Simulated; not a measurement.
Cu(NCMe)Cl (C2H3ClCuN). Charge 0, multiplicity 3. Geometry B3LYP-D4/def2-SVP, that of the neutral singlet; atoms count from 1.

Cartesian coordinates in Å:
```
Cu 2.6465 -0.5753 -0.2305
N 0.8421 -0.1836 -0.0716
C -0.2846 0.0615 0.0261
C -1.6996 0.3693 0.1484
H -2.2975 -0.5437 0.0052
H -1.9910 1.1098 -0.6122
H -1.9106 0.7813 1.1470
Cl 4.6947 -1.0193 -0.4124
```

At PBE0-D4/def2-TZVP a singlet of charge 0 lies 4.81 eV below the triplet at the same geometry.

(1) Estimate the Mulliken populations from the PBE0/def2-TZVP orbitals of the program.

(2) Where does the spin sit?

(3) And the Mayer bond orders between heavy atoms (over 0.3)?

Answers

(1) 
| atom | charge (e) | spin (α − β) | d electrons |
| --- | --- | --- | --- |
| Cu1 | 0.33 | 1.23 | 9.37 |
| N2 | -0.04 | 0.16 | – |
| C3 | -0.19 | 0.43 | – |
| C4 | -0.25 | -0.05 | – |
| H5 | 0.17 | 0.00 | – |
| H6 | 0.12 | 0.08 | – |
| H7 | 0.16 | 0.02 | – |
| Cl8 | -0.29 | 0.13 | – |
Mulliken values depend strongly on the basis.

(2) Summed by element: Cu 1.23, N 0.16, C 0.38, H 0.09, Cl 0.13, of 2 unpaired in all. Largest on single atoms: Cu1 1.23, C3 0.43, N2 0.16.

(3) Cu1–N2 0.93 (1.85 Å); Cu1–Cl8 1.05 (2.10 Å); N2–C3 2.35 (1.16 Å); C3–C4 1.05 (1.45 Å).
